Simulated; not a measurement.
C$_{2}$H$_{6}$O$_{2}$, charge +1, doublet, at the geometry of the source list (a state made from the parent by changing its charge; the spin is typed, not shown lowest); R2SCAN/6-31G run with an electronic-structure code.

Input for the program:
Input:
```yaml
crystal:
  periodic: [false, false, false]
  atoms:
    - {symbol: O, position_ang: [1.30260000, -0.68770000, 0.16370000]}
    - {symbol: C, position_ang: [0.54770000, 0.48680000, -0.07300000]}
    - {symbol: C, position_ang: [-0.89320000, 0.05090000, -0.34010000]}
    - {symbol: O, position_ang: [-1.44480000, -0.61330000, 0.76470000]}
    - {symbol: H, position_ang: [2.21430000, -0.44810000, 0.34940000]}
    - {symbol: H, position_ang: [0.57520000, 1.14410000, 0.80610000]}
    - {symbol: H, position_ang: [0.93500000, 1.03380000, -0.94260000]}
    - {symbol: H, position_ang: [-1.51960000, 0.92540000, -0.52550000]}
    - {symbol: H, position_ang: [-0.90580000, -0.59780000, -1.22740000]}
    - {symbol: H, position_ang: [-0.81140000, -1.29420000, 1.02450000]}
basis:
  gaussian:
    orbitals: 6-31G
hamiltonian:
  xc: r2scan
total_charge: 1
magnetization: {spin_polarized: true, initial_magnetization: 1}
```

Question: Write the output that the program gives for this input, abridged.

Answer: 
```
Functional definition: r2SCAN
596 factors; integrals over basis functions are off by at most 2.6e-4 eV
mean field evaluation 1: about -6238.9296 eV, gradient 5.2e1 eV
mean field evaluation 2: about -6222.5719 eV, gradient 8.1e1 eV
mean field evaluation 4: about -6247.5504 eV, gradient 2.2e1 eV
mean field evaluation 8: about -6249.9669 eV, gradient 3.6e-1 eV
mean field evaluation 16: about -6249.9447 eV, gradient 2.0e-5 eV
mean field -6249.94468351 eV, -229.6812307543 hartree, gradient 2.3e-5 eV, S^2 0.752957; 1 other end points of the search recorded, 0 dependent functions left out
reference -6249.94468938 eV, -229.6812309702 hartree; 17, 16 occupied and 31, 32 virtual orbitals, 596 factors
Total energy: -6249.94468938 eV, -229.6812309702 hartree
```
